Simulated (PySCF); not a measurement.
Atoms are numbered as in `[CH3:1][C:2]#[C:3][C:4]1=[C:5]([F:6])[CH2:7]1`. Hydrogens are named by the atom that carries them.

Geometry: PBE0-D3(BJ)/def2-SVP; GIAO shifts from PySCF, gas phase, non-relativistic, averaged over equivalent atoms.

At PBE0/6-31G* (108 basis functions, 9.7 s wall time on 1 thread of an Arm Neoverse V1, shared host):
| atoms | δ (ppm) |
| --- | --- |
| C5 | 128.8 |
| C2 | 88.8 |
| C4 | 62.7 |
| C3 | 62.7 |
| C7 | 22.3 |
| C1 | 6.2 |
| F6 | -114.8 |
| H(C7) | 2.12 |
| H(C1) | 1.86 |

Referencing at the same level of theory: 13C (σ = 194.14 ppm), 1H (σ = 31.96 ppm) against TMS; 19F (σ = 198.90 ppm) vs CFCl3.

Problem. What do these become at PBE0/aug-cc-pVDZ?

Solution. 
```json
{"atoms": "C5", "δ at PBE0/aug-cc-pVDZ": "134.5", "change": "+5.7"}
{"atoms": "C2", "δ at PBE0/aug-cc-pVDZ": "91.7", "change": "+2.9"}
{"atoms": "C4", "δ at PBE0/aug-cc-pVDZ": "67.3", "change": "+4.6"}
{"atoms": "C3", "δ at PBE0/aug-cc-pVDZ": "63.9", "change": "+1.2"}
{"atoms": "C7", "δ at PBE0/aug-cc-pVDZ": "26.1", "change": "+3.8"}
{"atoms": "C1", "δ at PBE0/aug-cc-pVDZ": "6.1", "change": "-0.1"}
{"atoms": "F6", "δ at PBE0/aug-cc-pVDZ": "-120.5", "change": "-5.7"}
{"atoms": "H(C7)", "δ at PBE0/aug-cc-pVDZ": "2.36", "change": "+0.24"}
{"atoms": "H(C1)", "δ at PBE0/aug-cc-pVDZ": "2.15", "change": "+0.29"}
```

Chemical shifts δ = σref − σ; 13C (σ = 195.12 ppm), 1H (σ = 31.39 ppm) against TMS; 19F (σ = 194.15 ppm) against CFCl3, all at this level.

The largest change is at C5 (fully substituted alkene carbon). Cost: 206 basis functions, 24 s wall time on 1 thread of an Arm Neoverse V1, shared host. The order of the carbon signals is the same at both levels.

Unscaled 19F shifts against computed CFCl3 carry errors that often reach 10 to 50 ppm.
